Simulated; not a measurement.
The same hydrogenolysis along the group B, Al, Ga, In.

Calculated with an electronic-structure code (gas phase, PBE0-D4/def2-TZVP geometries, no zero-point term in ΔE). CCSD(T)/CBS adds triple-zeta CCSD(T) − MP2 to the extrapolated MP2 energy (def2 sets, frozen cores). This one scheme is used for every species. DFT in def2-TZVPP. Elements past krypton have def2 core potentials. For Ga, In outer-core shells are correlated without core-valence functions, which leaves a few kJ/mol of doubt a bond. Scalar relativity is left out up to krypton. Each species was taken in one conformer, which may not be the lowest.

```csv
reaction,PBE0-D4 (eV),ωB97M-V (eV),HF/CBS(def2) (eV)
`COB(N)N` + H₂ → `NBN` + CH₃OH,0.80,0.85,0.75
`C[O][Al]([NH2])[NH2]` + H₂ → `[NH2][AlH][NH2]` + CH₃OH,1.02,1.08,1.00
`C[O][Ga]([NH2])[NH2]` + H₂ → `[NH2][GaH][NH2]` + CH₃OH,0.21,0.23,0.13
`C[O][In]([NH2])[NH2]` + H₂ → `[NH2][InH][NH2]` + CH₃OH,-0.12,-0.10,-0.28
```

Question: Give the CCSD(T)/CBS values in the same order. (Best estimate.)

Answer: the program gave: 0.85, 1.11, 0.29, 0.03 eV.

Largest T1 diagnostic: 0.015, for `C[O][In]([NH2])[NH2]`.

Wall times of runs on species here (2 to 12 atoms): PBE0-D4/def2-TZVPP single point (10 runs), 0.05 to 12 s each; PBE0-D4/def2-TZVP vibrational analysis (10 runs), 0.15 s to 8.5 min each. They ran on 2 to 4 threads of various AMD EPYC, Arm Neoverse and Intel Xeon processors (where recorded). Some hosts were shared with other jobs. The program was a development build.
